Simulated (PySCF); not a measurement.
C3H6AlBrO, singlet, geometry from GFN2-xTB (such geometries of metal compounds can be far from the true shape).

The PySCF input:
```python
from pyscf import gto, scf, dft

mol = gto.Mole()
mol.atom = '''
    Al   -0.230754   -0.112787   -0.343003
    Br    0.794511    1.051311    1.299165
    C    -1.311388    0.845657   -1.688934
    C    -1.930912    0.195653   -2.669031
    H    -1.412442    1.929282   -1.642844
    H    -2.529498    0.692932   -3.421225
    H    -1.863542   -0.879232   -2.760360
    O    -0.046244   -1.746390   -0.372482
    C     0.080304   -3.138259   -0.444543
    H     0.380430   -3.430522   -1.453067
    H     0.834784   -3.480721    0.266614
    H    -0.875888   -3.608607   -0.205942
'''
mol.basis = 'def2-svpd'
mol.charge = 0
mol.spin = 0
mol.verbose = 4
mol.max_memory = 1800
mol.build()

mf = dft.RKS(mol)
mf.xc = 'pbe'
mf = mf.density_fit(auxbasis='def2-universal-jkfit')
mf.kernel()
```

Question: What does this run give for the dipole moment, Mulliken (on the basis functions themselves) charges in atom order?

Answer: 
dipole moment: 2.46 D
Mulliken (on the basis functions themselves) charges in atom order: Al1 -0.01, Br2 -0.51, C3 0.03, C4 0.34, H5 -0.16, H6 -0.22, H7 -0.12, O8 -0.01, C9 0.90, H10 -0.07, H11 -0.08, H12 -0.08
These charges are distorted by the diffuse functions of def2-SVPD and don't show the real bond polarity: Al is in truth clearly positive and O clearly negative.

Question: Roughly what does it cost on one core?

Answer: very roughly 50 core-seconds.
